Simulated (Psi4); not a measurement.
C4H9Cl, singlet, at the geometry of the source list.

Input for Psi4:
```
memory 2 GB

molecule {
0 1
  C    -0.29870000    1.42610000   -0.00900000
  C     0.03130000   -0.01950000    0.33420000
  C     1.35980000   -0.44630000   -0.27350000
  C    -1.09450000   -0.95900000   -0.07370000
  Cl    0.19950000   -0.12440000    2.13160000
  H    -0.40810000    1.53000000   -1.08640000
  H    -1.22760000    1.72970000    0.46690000
  H     0.49440000    2.08950000    0.32670000
  H     2.16100000    0.20780000    0.06090000
  H     1.60270000   -1.46570000    0.01550000
  H     1.29810000   -0.39630000   -1.35850000
  H    -1.22680000   -0.92380000   -1.15290000
  H    -2.02740000   -0.66720000    0.40190000
  H    -0.86380000   -1.98090000    0.21630000
}

set basis sto-3g

energy('mp2')
print_variables()
```

What does this run give for the MP2 correlation energy, number of basis functions, nuclear repulsion energy, total energy?


| Quantity | Result |
|---|---|
| MP2 correlation energy | -0.2173 Eh |
| number of basis functions | 38 |
| nuclear repulsion energy | 242.3480 Eh |
| total energy | -609.687456 Ha |
